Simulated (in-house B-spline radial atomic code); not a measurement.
Successive ionisation energies of radon; each step leads to the configuration of the next row (after the last: [Ar] 3d10 4s2 4p1/2(2)). Dirac energy differences include first-order Breit, QED and recoil terms. NIST's values go from ground level to ground level; the uncertainty of those that are theory runs from under 0.1 % in few-electron ions to several per cent in heavy many-electron ones. Computed with an all-electron radial atomic-structure program (B-spline basis): Dirac-Hartree-Fock, jj configuration that fills j = l - 1/2 first, finite nuclei.

A number in brackets counts the electrons of a j subshell.

| ion | configuration | ionisation energy (eV) | tabulated value (eV) | tabulated kind | computed minus tabulated (eV) | highest orbital | largest mean radius (bohr) |
| --- | --- | --- | --- | --- | --- | --- | --- |
| Rn43+ | [Kr] 4d3/2(4) 4d5/2(3) | 2225.3 | 2227 | tabulated theory | -2 | 4d5/2 | 0.35316 |
| Rn44+ | [Kr] 4d3/2(4) 4d5/2(2) | ? | ? | tabulated theory | ? | ? | ? |
| Rn45+ | [Kr] 4d3/2(4) 4d5/2(1) | 2356.7 | 2357 | tabulated theory | 0 | 4d5/2 | 0.34995 |
| Rn46+ | [Kr] 4d3/2(4) | 2467.4 | 2467 | tabulated theory | 0 | 4d3/2 | 0.34837 |
| Rn47+ | [Kr] 4d3/2(3) | ? | ? | tabulated theory | ? | ? | ? |
| Rn48+ | [Kr] 4d3/2(2) | 2604.6 | 2606 | tabulated theory | -1 | 4d3/2 | 0.34497 |
| Rn49+ | [Kr] 4d3/2(1) | ? | ? | tabulated theory | ? | ? | ? |
| Rn50+ | [Ar] 3d10 4s2 4p6 | 2943.9 | 2944 | tabulated theory | 0 | 4p3/2 | 0.34162 |
| Rn51+ | [Ar] 3d10 4s2 4p1/2(2) 4p3/2(3) | 3011.8 | 3010 | tabulated theory | 2 | 4p3/2 | 0.33988 |
| Rn52+ | [Ar] 3d10 4s2 4p1/2(2) 4p3/2(2) | 3080.1 | 3082 | tabulated theory | -2 | 4p3/2 | 0.33834 |
| Rn53+ | [Ar] 3d10 4s2 4p1/2(2) 4p3/2(1) | 3148.9 | 3149 | tabulated theory | 0 | 4p3/2 | 0.33681 |

(1) Fill in the row of Rn44+.

(2) Fill in the row of Rn47+.

(3) Fill in the row of Rn49+.

Answers

(1) ionisation energy (eV): 2290.7; tabulated value (eV): 2293; computed minus tabulated (eV): -2; highest orbital: 4d5/2; largest mean radius (bohr): 0.35155.

(2) ionisation energy (eV): 2535.7; tabulated value (eV): 2535; computed minus tabulated (eV): 1; highest orbital: 4d3/2; largest mean radius (bohr): 0.34666.

(3) ionisation energy (eV): 2674.1; tabulated value (eV): 2674; computed minus tabulated (eV): 0; highest orbital: 4d3/2; largest mean radius (bohr): 0.34329.

Timing: 12 timed runs behind this took 0.37 to 1.2 s of wall time each (median 0.52 s), on one thread (processor not recorded).
